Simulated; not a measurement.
Reaction (formal exchange of groups at a C–C bond): `FC1(CCl)O[SiH2]1` + `C#N` → `N#CCCl` + `FC1O[SiH2]1`

Computed with an electronic-structure code on PBE0-D4/def2-TZVP structures; ΔE is electronic, products minus reactants. CCSD(T)/CBS is the MP2 limit (def2-TZVPP, def2-QZVPP) plus CCSD(T) − MP2 in def2-TZVPP, frozen cores. This one scheme is used for every species. Functionals use def2-TZVPP. B3LYP here is the variant with VWN-RPA as its local correlation; programs differ in this. One conformer a species, not always the lowest.

(1) Is it downhill or uphill in electronic energy at CCSD(T)/CBS, and by how much? (Best estimate.)

(2) What do these levels give: PBE-D4, ωB97X-V, PBE, PBE0, B3LYP, HF/def2-TZVPP, SCS-MP2/def2-TZVPP, CCSD/def2-TZVPP, CCSD(T)/def2-TZVPP, MP2/def2-QZVPP, SCS-MP2/def2-QZVPP, HF/CBS(def2)? (An estimate is asked.)

Largest T1 diagnostic among the species: 0.015.

## Answers

(1) Computed: Uphill: ΔE = +14.3 kJ/mol.

(2) The program gave: PBE-D4 3.2, ωB97X-V 9.2, PBE -1.4, PBE0 0.7, B3LYP -1.2, HF/def2-TZVPP 2.7, SCS-MP2/def2-TZVPP 9.3, CCSD/def2-TZVPP 10.3, CCSD(T)/def2-TZVPP 11.9, MP2/def2-QZVPP 13.1, SCS-MP2/def2-QZVPP 10.4, HF/CBS(def2) 2.4 kJ/mol.

The D4 term adds +7.4 kJ/mol with B3LYP and +4.2 kJ/mol with PBE0; it sums over pairs of atoms, weighted by their polarisabilities, and B3LYP, whose exchange is more repulsive, gets the larger term. In def2-TZVPP, CCSD(T) changes the Hartree–Fock value by +9.2 kJ/mol (the triples alone add +1.6 kJ/mol) and MP2 changes it by +9.2 kJ/mol.

Wall-clock times of runs on species here (3 to 10 atoms): PBE0-D4/def2-TZVPP single point (4 runs), 0.3 to 3.9 s each on 2 to 4 threads; CCSD(T)/def2-QZVPP single point, 3.6 s on 2 threads; PBE0-D4/def2-TZVP relaxation (4 runs), 1.3 to 36 s each on 2 to 4 threads; CCSD(T)/def2-TZVPP single point (4 runs), 0.6 s to 4.3 min each on 2 to 4 threads. They ran on Arm Neoverse V1 or Intel Xeon Platinum 8488C (where recorded). Some hosts were shared, so the times are rough. The program was a development build.
